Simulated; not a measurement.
Ni III, 26 electrons, occupied as [Ar] 3d8. All-electron calculation, Dirac Kohn-Sham, AM05, spin-unpolarised, spherical densities, point nucleus; open shells fill j = l - 1/2 first. Program: a radial shooting solver on a logarithmic mesh with Libxc functionals.

Radial electron density D(r) = 4 pi r^2 rho(r):

```
   r/bohr * D(r) (the largest magnitude, 38.2, reaches the edge; | marks zero)
 0.003283 |  *
 0.003701 |  *
 0.004173 |   *
 0.004705 |    *
 0.005305 |     *
 0.006029 |       *
 0.006798 |        *
 0.007665 |          *
 0.008642 |            *
 0.009744 |               *
  0.01099 |                  *
  0.01249 |                     *
  0.01408 |                         *
  0.01587 |                            *
   0.0179 |                                *
  0.02018 |                                    *
  0.02275 |                                        *
  0.02565 |                                           *
  0.02916 |                                              *
  0.03287 |                                               *
  0.03706 |                                                *
  0.04179 |                                                *
  0.04712 |                                              *
  0.05312 |                                            *
  0.06038 |                                         *
  0.06808 |                                       *
  0.07676 |                                      *
  0.08654 |                                      *
  0.09758 |                                       *
     0.11 |                                           *
    0.125 |                                               *
    0.141 |                                                   *
    0.159 |                                                      *
   0.1792 |                                                      *
   0.2021 |                                                   *
   0.2278 |                                              *
    0.259 |                                       *
    0.292 |                               *
   0.3292 |                          *
   0.3712 |                       *
   0.4185 |                      *
   0.4718 |                        *
    0.532 |                           *
   0.6046 |                            *
   0.6817 |                            *
   0.7686 |                         *
   0.8667 |                     *
   0.9771 |                 *
    1.102 |            *
    1.252 |        *
    1.412 |     *
    1.592 |   *
    1.795 | *
    2.024 |*
    2.282 |*
    2.593 *
    2.924 *
    3.297 *
    3.717 *
```

D(r) has 3 maxima, at r = 0.0377, 0.172, 0.629 bohr, and minima at 0.0818, 0.399 bohr, inside which lie 2.12, 10.83 electrons.

Time and hardware: the run behind this needed 0.12 s on one thread (processor not recorded).
